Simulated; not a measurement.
CH7B5S⁻, that is [closo-1-(SMe)B5H4]2- with one electron fewer. Charge -1, multiplicity 2. Geometry PBE-D4/def2-SVPD.

```xyz
14

B    -1.4642    0.9392    0.9191
B     0.3583    0.9371    1.0640
B    -0.5124    0.3654   -0.3127
B    -0.6905    0.4482    2.3195
B    -0.3940   -0.6388    1.0567
H    -2.5445    1.4998    0.8606
H     1.3876    1.5910    1.0532
S    -0.3200    0.3055   -2.1069
C     1.0991   -0.8460   -2.3257
H     2.0001   -0.4331   -1.8334
H     1.2919   -0.9702   -3.4094
H     0.8631   -1.8279   -1.8741
H    -0.7610    0.4852    3.5255
H    -0.3136   -1.8555    1.0637
```

Question: Estimate the α-spin orbital energies around the gap (eV) with PBE-D4/def2-TZVPD, PBE0-D4/def2-TZVPD.

Answer: 
| orbital | PBE-D4/def2-TZVPD | PBE0-D4/def2-TZVPD |
| --- | --- | --- |
| HOMO−5 | -3.22 | -4.48 |
| HOMO−4 | -2.65 | -3.88 |
| HOMO−3 | -2.03 | -3.17 |
| HOMO−2 | -1.71 | -2.82 |
| HOMO−1 | -0.84 | -1.82 |
| HOMO | -0.26 | -1.27 |
| LUMO | 2.34 | 2.82 |
| LUMO+1 | 2.95 | 3.39 |
| LUMO+2 | 3.15 | 3.58 |
| LUMO+3 | 3.21 | 3.61 |
| LUMO+4 | 3.26 | 3.83 |
| LUMO+5 | 3.63 | 4.00 |
| β HOMO | -0.68 | -1.60 |
| β LUMO | 0.49 | 1.33 |

Wall-clock times with 14 atoms in the input: PBE-D4/def2-TZVPD single point, 8 s; PBE0-D4/def2-TZVPD single point, 19 s. They ran on 4 threads of Intel Xeon at 2.7 GHz. Launch command: `dft run in.yaml --threads 4 --pin off --events-out ev --progress --plain --max-ram 4787MiB`. This isn't a like-for-like benchmark. The hosts were shared, and the program was a development build.
